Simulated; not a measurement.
# Cost against result

Saddle point of CH4BCl3, singlet (BCl₃ ([Cl][B]([Cl])[Cl]) + CH₄ → CH₃BCl₂ ([CH3][B]([Cl])[Cl]) + HCl; bonds formed: B1–C6, Cl2–H5; bonds broken: B1–Cl2, H5–C6), PBE0-D4/def2-TZVP structure:

```
9
angstrom
B -0.3781 -0.7072 0.1981
Cl -2.1805 0.2569 -0.3255
Cl -0.1353 -2.0375 -0.9508
Cl -0.4512 -1.0600 1.9356
H -0.6765 0.6461 -0.2924
C 0.7075 0.5886 -0.1221
H 0.6799 1.4547 0.5421
H 1.5665 -0.0168 0.1785
H 0.8676 0.8751 -1.1634
```

Barriers are electronic and count from the start structure reached by relaxing down the imaginary mode.

Computed with an electronic-structure code (basis: as named in each row); correlated methods freeze the cores. B3LYP uses VWN-RPA correlation. Extrapolation: Hartree–Fock as exp(−7.88 √X), correlation as X^−2.97.

Times are rough, for one single point on 4 threads of a shared host (Arm Neoverse V1).

The estimate by CCSD(T) at an estimated basis limit (MP2 extrapolated from triple and quadruple zeta, plus CCSD(T) − MP2 in triple zeta) is 2.148 eV.

```csv
method,basis,time (s),barrier (eV),method less estimate
HF,STO-3G,under 1,3.603,1.455
PBE-D4,STO-3G,under 1,2.286,0.139
SPW92,def2-SVP,under 1,1.283,-0.865
B3LYP-D4,6-31G,under 1,2.211,0.063
PBE-D4,def2-SVP,under 1,1.725,-0.423
PBE0-D4,def2-SVP,1,1.873,-0.275
SPW92,def2-TZVPP,1,1.366,-0.782
PBE-D4,def2-TZVPP,2,1.805,-0.343
BLYP-D4,def2-TZVPP,2,2.107,-0.041
B3LYP-D4,def2-TZVPP,3,2.199,0.051
BHLYP-D4,def2-TZVPP,3,2.391,0.243
CCSD(T),def2-SVP,4,2.357,0.209
PBE0-D4,def2-TZVPP,4,1.937,-0.211
CAM-B3LYP-D4,def2-TZVPP,4,2.225,0.077
wB97M-V,def2-SVP,5,2.018,-0.130
r2SCAN-D4,def2-TZVPP,5,1.949,-0.199
RPA on PBE,def2-TZVPP,5,2.246,0.098
r2SCAN0-D4,def2-TZVPP,6,2.031,-0.117
B2PLYP,def2-TZVPP,6,2.259,0.111
PBE-QIDH,def2-TZVPP,6,2.054,-0.093
wB97X-V,def2-TZVPP,8,2.156,0.008
wB97M-V,def2-TZVPP,10,2.120,-0.028
B97M-V,def2-TZVPP,10,2.181,0.033
MP2,def2-QZVPP,21,2.041,-0.107
CCSD(T),def2-TZVPP,140,2.215,0.067
```

All methods are single points on the PBE0-D4 structures.

The T1 diagnostic stays at or below 0.011.

Labels in which every atom is bracketed show which atoms are joined, not bond orders.
